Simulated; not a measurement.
Values are calculated unless marked as measured or tabulated.
Rg, configuration [Rn] 5f14 6d10 7s1 (a chosen configuration; the ground configuration is not known).

Level of theory: scalar-relativistic Kohn-Sham, PBEsol, spin-polarised, spherical densities, finite nucleus; open shells are filled with parallel spins first (spin-orbit coupling, left out, can overturn this in heavy ions); Fermi nuclear charge, rms radius 6.05 fm (estimated from 0.836 A^(1/3) + 0.57 fm) (a radial shooting solver on a logarithmic mesh with Libxc functionals).

Energy parts (eV):
| part | energy |
|---|---|
| total | -1245492.36 |
| kinetic | 1634896.46 |
| electron-nucleus | -3307911.25 |
| Hartree | 445507.65 |
| exchange-correlation | -17985.22 |

Orbitals (lengths in bohr, moments of r in powers of bohr; r(max) is where P^2 peaks; r(90%) holds 90 % of the orbital's charge):
orbital,occ.,eigenvalue (eV),r(max),r(90%),<r>
1s up,1,-187422.0,0.005405,0.0190,0.009985
1s down,1,-187422.0,0.005405,0.0190,0.009985
2s up,1,-37975.32,0.03493,0.0663,0.04191
2s down,1,-37975.31,0.03493,0.0663,0.04191
2p up,3,-28728.89,0.03225,0.0692,0.04206
2p down,3,-28728.88,0.03225,0.0692,0.04206
3s up,1,-10144.54,0.1010,0.161,0.1093
3s down,1,-10144.54,0.1010,0.161,0.1093
3p up,3,-7674.365,0.1093,0.178,0.1187
3p down,3,-7674.358,0.1093,0.178,0.1187
3d up,5,-6142.890,0.09050,0.169,0.1095
3d down,5,-6142.884,0.09050,0.169,0.1095
4s up,1,-2874.800,0.2239,0.333,0.2333
4s down,1,-2874.791,0.2239,0.333,0.2333
4p up,3,-2075.192,0.2499,0.376,0.2612
4p down,3,-2075.181,0.2499,0.376,0.2612
4d up,5,-1492.488,0.2527,0.397,0.2698
4d down,5,-1492.477,0.2527,0.397,0.2698
4f up,7,-947.1132,0.2130,0.390,0.2564
4f down,7,-947.1023,0.2130,0.390,0.2564
5s up,1,-732.7094,0.4467,0.648,0.4613
5s down,1,-732.6961,0.4467,0.648,0.4613
5p up,3,-467.2081,0.5109,0.754,0.5331
5p down,3,-467.1912,0.5109,0.754,0.5331
5d up,5,-256.1882,0.5625,0.868,0.6027
5d down,5,-256.1641,0.5625,0.868,0.6027
5f up,7,-63.0888,0.6259,1.10,0.7302
5f down,7,-63.0600,0.6259,1.10,0.7300
6s up,1,-125.9382,0.8907,1.34,0.9507
6s down,1,-125.9119,0.8907,1.34,0.9505
6p up,3,-56.1869,1.084,1.72,1.199
6p down,3,-56.1150,1.084,1.71,1.197
6d up,5,-6.5661,1.449,2.89,1.866
6d down,5,-6.1861,1.441,2.87,1.850
7s up,1,-8.6589,2.158,3.78,2.562
7s down,0,-8.0251,2.149,3.81,2.570

The highest occupied level is 6d down at -6.186 eV. The configuration is held as typed, so some empty levels lie below it. The spin density at the nucleus is 1432 e/bohr^3 (1s 4, 2s 1, 3s 0, 4s -0, 5s 0, 6s 1, 7s 1425). Spin moment in Bohr magnetons: 1.

Time and hardware: the run behind this took 0.5 s of wall time on one thread (processor not recorded).
